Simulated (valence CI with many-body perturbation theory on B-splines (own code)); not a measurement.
Rg80+: key properties

Level of theory: configuration interaction combined with many-body perturbation theory (CI+MBPT): three valence electrons over a frozen Dirac-Fock core [Ar] 3d10, a basis of 9 s, 9 p, 8 d, 6 f, 3 g, 1 h functions for each j, with the one-electron correlation potential Σ1, the two-electron term Σ2, the three-electron term Σ3, Breit, model QED; selected CI, second order for the rest, scaled by the run's own slope (own B-spline code, finite nucleus).

No measured spectrum was set against this ion. As an estimate, large intervals hold to a few tenths of a per cent, small ones and those within an open d or f shell to about a per cent. The start configuration was taken from a lighter ion of the sequence.

Levels are named by their leading jj configuration (3d3/2^4 stands for four electrons in 3d with j = 3/2), which in mixed levels can hold well under half, so a name can repeat and another be missing.

Rates and lifetimes use the calculated energies. Strong lines usually hold to 10 to 20 %, long lifetimes can be off by a factor of two.

Question: What is the ground level?

Answer: (4s^2 4p1/2) J=1/2, composition 100 % 4s²4p ²P°, g = 0.644.

Question: How well does LS coupling describe the low levels?

Answer: Among the lowest 20 levels the leading LS term, summed over configurations, holds 64 % on average. For single configurations the figures are 63 % in LS and 98 % in jj coupling. Terms mix most in the J = 3/2 level at 11523 × 10³ cm⁻¹, where the leading one holds 34 %.

Question: Among levels below 16933 × 10³ cm⁻¹, which E1 lines absorb most strongly from the ground level?

Answer: to (4s^2 4d3/2) J=3/2 at 1.017 nm, f = 1.26; to (4s 4p1/2 4p3/2) J=3/2 at 1.096 nm, f = 0.667; to (4s 4p1/2 4p3/2) J=1/2 at 1.093 nm, f = 0.572.

Question: What are the static dipole polarisabilities of the lowest levels?

Answer: (4s^2 4p1/2) J=1/2 0.00277 bohr³, of which the core gives 0.000283.

Question: Where does the other parity begin?

Answer: At (4s 4p1/2^2) J=1/2, 1677.8 × 10³ cm⁻¹.

Question: What is the ionisation energy?

Answer: 7556.9 eV.

Time and hardware: the run behind this took 29 s on one thread of Arm Neoverse V2. The host was shared, so the time is rough.
